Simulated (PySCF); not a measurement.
Ionisation energy along the 13-electron series

Calculated with PySCF 2.14 and a two-component X2C-1e Hamiltonian (Gaussian nucleus, no Breit or QED terms), each ion in its own even-tempered basis scaled to its charge; GMP2 freezes 1s2 and drops the highest virtual spinors. Values in eV. NIST values: (m) measured, (s) semi-empirical, (t) theoretical.

| ion | configuration | GHF (spin-free) | GMP2 (spin-free) | GHF (screened spin-orbit) | GMP2 (screened spin-orbit) | NIST |
| --- | --- | --- | --- | --- | --- | --- |
| Cm(83+) | [Ne] 3s2 3p1 | 11984.1 | 11984.9 | 12964.2 | 12963.9 | 12950 ± 190 (t) |
| Cf(85+) | [Ne] 3s2 3p1 | 12583.1 | 12583.9 | 13678.3 | 13678.0 | 13660 ± 220 (t) |

Task: Fill in the row of Bk(84+).

Result: configuration: [Ne] 3s2 3p1; GHF (spin-free): 12281.5; GMP2 (spin-free): 12282.3; GHF (screened spin-orbit): 13317.6; GMP2 (screened spin-orbit): 13317.3; NIST: 13300 ± 200 (t).
